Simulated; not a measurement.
Question: Md, 101 electrons, occupied as [Rn] 5f(up 6.625, down 6.375) 7s2 (fractional occupations, a model configuration). All-electron calculation, scalar-relativistic Kohn-Sham, PBE, spin-polarised, spherical densities, point nucleus. Program: a radial shooting solver on a logarithmic mesh with Libxc functionals. Some entries of the table are withheld. Estimate them.

| orbital | occ. | eigenvalue (eV) | <1/r> (bohr^-1) |
|---|---|---|---|
| 1s down | 1 | -146692.7 | 148.2 |
| 1s up | 1 | -146692.7 | 148.2 |
| 2s up | 1 | -28460.29 | 34.91 |
| 2s down | 1 | -28460.29 | 34.91 |
| 2p up | 3 | -22694.40 | 27.27 |
| 2p down | 3 | -22694.39 | 27.27 |
| 3s up | 1 | -7389.990 | 12.70 |
| 3s down | 1 | -7389.953 | 12.70 |
| 3p up | 3 | -5825.269 | 10.60 |
| 3p down | 3 | -5825.230 | 10.60 |
| 3d up | 5 | -4675.506 | 9.712 |
| 3d down | 5 | -4675.474 | 9.712 |
| 4s up | 1 | -1979.055 | 5.563 |
| 4s down | 1 | -1979.032 | 5.563 |
| 4p up | 3 | -1470.937 | 4.740 |
| 4p down | 3 | -1470.918 | 4.740 |
| 4d up | 5 | -1032.757 | 4.272 |
| 4d down | 5 | -1032.736 | 4.272 |
| 4f up | 7 | -592.4725 | 3.933 |
| 4f down | 7 | -592.4376 | 3.933 |
| 5s up | 1 | -455.3491 | 2.579 |
| 5s down | 1 | -455.2423 | 2.579 |
| 5p up | 3 | -292.2366 | 2.176 |
| 5p down | 3 | -292.1009 | 2.176 |
| 5d up | 5 | -141.5758 | 1.829 |
| 5d down | 5 | -141.4211 | 1.829 |
| 6s up | 1 | -62.0771 | 1.085 |
| 6s down | 1 | -61.9473 | 1.085 |
| 6p up | 3 | -25.3003 | 0.8147 |
| 6p down | 3 | -25.2135 | 0.8140 |
| 5f up | 6.625 | -5.4574 | 1.244 |
| 5f down | 6.375 | -5.3138 | 1.243 |
| 7s up | 1 | (1) | 0.3280 |
| 7s down | 1 | (2) | 0.3276 |

Answer: 
(1) 7s up eigenvalue (eV): -4.0914
(2) 7s down eigenvalue (eV): -4.0816

The run behind this took 0.55 s on one thread (processor not recorded).
